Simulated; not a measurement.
The same path of C4H10ClGa + H2 (18 atoms, charge 0, multiplicity 1) was run twice with different band settings. Lost on the way: H17–H18. Made: Ga1–H17, Cl2–H18.

Theory: RKS PBE/def2-SVP.

Relaxed end points:

```xyz
18
Properties=species:S:1:pos:R:3
Ga 0.035 0.297 -0.161
Cl -0.081 0.783 1.990
C 1.894 0.110 -0.840
H 2.074 -0.989 -0.869
H 1.898 0.436 -1.903
C 2.979 0.820 -0.024
H 3.996 0.595 -0.410
H 2.858 1.922 -0.047
H 2.951 0.520 1.043
C -1.736 0.128 -1.043
H -2.225 -0.755 -0.577
H -2.337 1.003 -0.712
C -1.706 0.009 -2.572
H -2.727 -0.094 -2.998
H -1.247 0.898 -3.052
H -1.125 -0.875 -2.912
H -0.010 -2.707 0.794
H -0.027 -2.157 1.333
```

```xyz
18
Properties=species:S:1:pos:R:3
Ga 0.116 -0.516 -0.289
Cl -0.286 1.435 1.829
C 1.874 0.092 -0.995
H 2.168 -0.645 -1.777
H 1.695 1.043 -1.543
C 2.982 0.253 0.052
H 3.938 0.596 -0.401
H 2.703 0.994 0.829
H 3.195 -0.701 0.577
C -1.651 -0.606 -1.200
H -1.887 -1.689 -1.308
H -2.400 -0.217 -0.477
C -1.751 0.116 -2.549
H -2.761 0.016 -3.002
H -1.548 1.204 -2.453
H -1.025 -0.280 -3.290
H 0.171 -1.242 1.189
H -0.066 0.092 1.849
```

Common settings: spring 5.0 eV/Å²; optimiser quadratic models (default); start path through a guess of the saddle point; force threshold 0.05 eV/Å; iteration limit 60; end points relaxed.

| run | movable images | climbing image |
| --- | --- | --- |
| 1 | 9 | yes |
| 2 | 2 | no |

(1) What does each run give, and how far can it be trusted?

Results:

(1) Run 1: converged after 40 iterations, highest image 1.038 eV above the first end. A structure lower than the first end lies on the path between it and the top, so the climb from that side starts below the end, which may itself be a saddle point or a shallow side well. The top lies less than 8 meV above the higher end, about what the thresholds resolve: that end is a shoulder or a very shallow well. A vibrational analysis at the climbing image gives one clearly imaginary mode, 171i cm⁻¹: a first-order saddle point.
Run 2: converged after 16 iterations, highest image 1.032 eV above the first end. The highest image is an end point: on this band no image between the ends rises above it. So few images can step over the top or miss a turn of the path.
The orbitals stay closed-shell, which can raise the energy where a bond breaks towards radicals; this wasn't checked here.

Wall times: PBE/def2-SVP relaxation (2 runs, 18 atoms), 4.5 to 21 s each; PBE/def2-SVP vibrational analysis, 62 s; PBE/def2-SVP path search (2 runs, 18 atoms), 32 s to 5.4 min each. They ran on 4 threads of AMD EPYC 9R45 (Zen 5). Launch command: `dft run input.yaml --threads 4 --pin off --max-ram 5120MiB --backend cpu --events-out ev --progress --plain --runs-dir out`. The times give a sense of scale, and aren't a controlled comparison. The hosts were shared, so the times are rough. The program was a development build.
